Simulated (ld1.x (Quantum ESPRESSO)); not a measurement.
## Al (Z = 13): TM pseudisation with PBE, scalar-relativistic reference atom.

Input for ld1.x (Quantum ESPRESSO) 7.5:

```
&input
   title='Al', zed=13., rel=1, dft='PBE', iswitch=3,
   config='[Ne] 3s1.5 3p1.5 3d-2',
   nld=3, rlderiv=2.95, eminld=-3.0, emaxld=5.0, deld=0.02
 /
 &inputp
   pseudotype=2, tm=.true., lloc=1,
   nlcc=.false.,
   file_pseudopw='Al.UPF', file_wfcaegen='ae.wfc', file_wfcncgen='nc.wfc', file_beta='beta', file_chi='chi'
 /
3
3S  1  0   1.50   0.00  2.35  2.35  0.0
3D  3  2  -2.00   0.15  2.50  2.50  0.0
3P  2  1   1.50   0.00  2.70  2.70  0.0
 &test
   configts(1)='3s1.5 3p1.5'
 /
```

Command:

```bash
ld1.x < Al.in > Al.out
```

Resulting log (shortened: banner, matrices, multipoles, cross overlaps and the repeated all-electron block are left out):

```
Program LD1 v.7.5
     --------------------------- All-electron run ----------------------------

     Al
     scalar relativistic calculation

     atomic number is 13.00
     dft =PBE   lsd =0 sic =0 latt =0  beta=0.20 tr2=1.0E-14
     Exchange-correlation= PBE
                           (   1   4   3   4   0   0   0)
     mesh =1135 r(mesh) = 100.48924 a.u. xmin = -7.00 dx = 0.01250
     1 Ry =  13.60569312 eV, c = 137.03599908

     n l     nl                  e(Ry)          e(Ha)          e(eV)
     1 0     1S 1( 2.00)      -111.1375       -55.5687     -1512.1024
     2 0     2S 1( 2.00)        -8.0184        -4.0092      -109.0960
     2 1     2P 1( 6.00)        -5.1867        -2.5933       -70.5686
     3 0     3S 1( 1.50)        -0.6013        -0.3006        -8.1808
     3 1     3P 1( 1.50)        -0.2234        -0.1117        -3.0398

     final scf error:  9.6E-15 reached in  24 iterations

     Etot =    -485.183320 Ry,    -242.591660 Ha,   -6601.255363 eV

     Ekin =     486.066263 Ry,     243.033132 Ha,    6613.268416 eV
     Encl =   -1159.628875 Ry,    -579.814438 Ha,  -15777.554611 eV
     Eh   =     225.191791 Ry,     112.595895 Ha,    3063.890401 eV
     Exc  =     -36.812499 Ry,     -18.406250 Ha,    -500.859569 eV

     normalization and overlap integrals

     s(1S/1S) =  1.000000  <r> =   0.1202  <r2> =    0.0195  r(max) =   0.0779
     s(2S/2S) =  1.000000  <r> =   0.6259  <r2> =    0.4698  r(max) =   0.4954
     s(2P/2P) =  1.000000  <r> =   0.6031  <r2> =    0.4625  r(max) =   0.4264
     s(3S/3S) =  1.000000  <r> =   2.5180  <r2> =    7.3961  r(max) =   2.0856
     s(3P/3P) =  1.000000  <r> =   3.3592  <r2> =   13.5582  r(max) =   2.6118

     ------------------------ End of All-electron run ------------------------

     --------------------- Generating NC pseudopotential ---------------------

      Generating local pot.: lloc=1, matching radius rcloc =   2.7000

      Wfc   3S  rcut= 2.363  Using Troullier-Martins method

      Wfc   3D  rcut= 2.484  Using Troullier-Martins method

     ------------------- End of pseudopotential generation -------------------

     Computing logarithmic derivative in   2.94121
     Computing logarithmic derivative in   2.94121
     Computing the partial wave expansion
     R is outside the sphere for l=    0 j= 0.00
       no projector for channel:   1
     R is outside the sphere for l=    2 j= 0.00

     ---------------------- Testing the pseudopotential ----------------------

     Al
     scalar relativistic calculation

     atomic number is 13.00   valence charge is  3.00
     dft =PBE   lsd =0 sic =0 latt =0  beta=0.20 tr2=1.0E-14
     mesh =1135 r(mesh) = 100.48924 xmin = -7.00 dx = 0.01250

     n l     nl             e AE (Ry)        e PS (Ry)    De AE-PS (Ry)
     1 0     3S   1( 1.50)       -0.60128       -0.60128        0.00000
     2 1     3P   1( 1.50)       -0.22342       -0.22342        0.00000

     eps = 1.8E-15  iter =  9

     Etot =    -485.183320 Ry,    -242.591660 Ha,   -6601.255363 eV
     Etotps =    -3.690511 Ry,      -1.845255 Ha,     -50.211954 eV

     Ekin =       1.331514 Ry,       0.665757 Ha,      18.116169 eV
     Encl =      -6.799500 Ry,      -3.399750 Ha,     -92.511916 eV
     Ehrt =       2.789806 Ry,       1.394903 Ha,      37.957248 eV
     Ecxc =      -1.158512 Ry,      -0.579256 Ha,     -15.762357 eV
     Epseu=       0.146182 Ry,       0.073091 Ha,       1.988903 eV

     ---------------------- End of pseudopotential test ----------------------
```

Generation and configuration tests took about 1.1 s on one core of a shared server CPU.
